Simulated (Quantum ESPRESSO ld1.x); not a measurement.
The run below uses ld1.x (Quantum ESPRESSO 7.5).

```
 &input
    zed=86.0,
    iswitch=1,
    rel=1,
    lsd=1,
    dft='PW',
    config='[Ar] 3d8',
    verbosity='high',
    prefix='ld1',
    max_out_wfc=37,
    file_charge='ld1.rho',
 /
```

Output:

```
     Program LD1 v.7.5 starts

     --------------------------- All-electron run ----------------------------

     scalar relativistic calculation

     atomic number is 86.00
     dft =PW   lsd =1 sic =0 latt =0  beta=0.20 tr2=1.0E-14
     Exchange-correlation= PW
                           (   1   4   0   0   0   0   0)
     mesh =2133 r(mesh) =  99.64887 a.u. xmin = -8.00 dx = 0.00800
     1 Ry =  13.60569312 eV, c = 137.03599908

     n l     nl                  e(Ry)          e(Ha)          e(eV)
     1 0     1S 1( 1.00)   -7532.309119054   -3766.154559527-102482.2863814
     2 0     2S 1( 1.00)   -1600.272086381    -800.136043190 -21772.8109206
     2 1     2P 1( 3.00)   -1400.327215664    -700.163607832 -19052.4223681
     3 0     3S 1( 1.00)    -583.832665121    -291.916332561  -7943.4480768
     3 1     3P 1( 3.00)    -526.536620659    -263.268310329  -7163.8956787
     3 2     3D 1( 5.00)    -476.093111370    -238.046555685  -6477.5767713
     1 0     1S 2( 1.00)   -7532.282131165   -3766.141065582-102481.9191924
     2 0     2S 2( 1.00)   -1599.514319198    -799.757159599 -21762.5009728
     2 1     2P 2( 3.00)   -1399.681528971    -699.840764485 -19043.6373531
     3 0     3S 2( 1.00)    -582.965398149    -291.482699074  -7931.6483085
     3 1     3P 2( 3.00)    -525.685993825    -262.842996912  -7152.3223110
     3 2     3D 2( 3.00)    -475.053805606    -237.526902803  -6463.4362960

     final scf error:  5.1E-15 reached in  18 iterations

     Etot =  -40573.789914 Ry,  -20286.894957 Ha, -552034.534401 eV
     Total magnetization:    2.00 Bohr mag.

     Ekin =   47370.204146 Ry,   23685.102073 Ha,  644504.460783 eV
     Encl =  -93375.961132 Ry,  -46687.980566 Ha,-1270444.672225 eV
     Eh   =    5951.693035 Ry,    2975.846518 Ha,   80976.909000 eV
     Exc  =    -519.725963 Ry,    -259.862981 Ha,   -7071.231960 eV

     normalization and overlap integrals

     s(1S/1S) =  1.000000  <r> =   0.0150  <r2> =    0.0003  r(max) =   0.0091
     s(1S/2S) = -0.045944
     s(1S/3S) = -0.020723
     s(2S/2S) =  1.000000  <r> =   0.0631  <r2> =    0.0047  r(max) =   0.0532
     s(2S/3S) = -0.013522
     s(2P/2P) =  1.000000  <r> =   0.0578  <r2> =    0.0041  r(max) =   0.0449
     s(2P/3P) = -0.010435
     s(3S/3S) =  1.000000  <r> =   0.1586  <r2> =    0.0287  r(max) =   0.1480
     s(3P/3P) =  1.000000  <r> =   0.1599  <r2> =    0.0296  r(max) =   0.1492
     s(3D/3D) =  1.000000  <r> =   0.1436  <r2> =    0.0239  r(max) =   0.1202
     s(1S/1S) =  1.000000  <r> =   0.0150  <r2> =    0.0003  r(max) =   0.0091
     s(1S/2S) = -0.045957
     s(1S/3S) = -0.020703
     s(2S/2S) =  1.000000  <r> =   0.0630  <r2> =    0.0047  r(max) =   0.0532
     s(2S/3S) = -0.013516
     s(2P/2P) =  1.000000  <r> =   0.0577  <r2> =    0.0041  r(max) =   0.0449
     s(2P/3P) = -0.010428
     s(3S/3S) =  1.000000  <r> =   0.1587  <r2> =    0.0288  r(max) =   0.1480
     s(3P/3P) =  1.000000  <r> =   0.1600  <r2> =    0.0296  r(max) =   0.1492
     s(3D/3D) =  1.000000  <r> =   0.1437  <r2> =    0.0239  r(max) =   0.1202

     ------------------------ End of All-electron run ------------------------
```

Run on one thread of a shared host, so times are rough (Intel(R) Xeon(R) Processor @ 2.60GHz): 0.6 s of CPU time, 0.66 s wall, 18 iterations on 2133 mesh points.
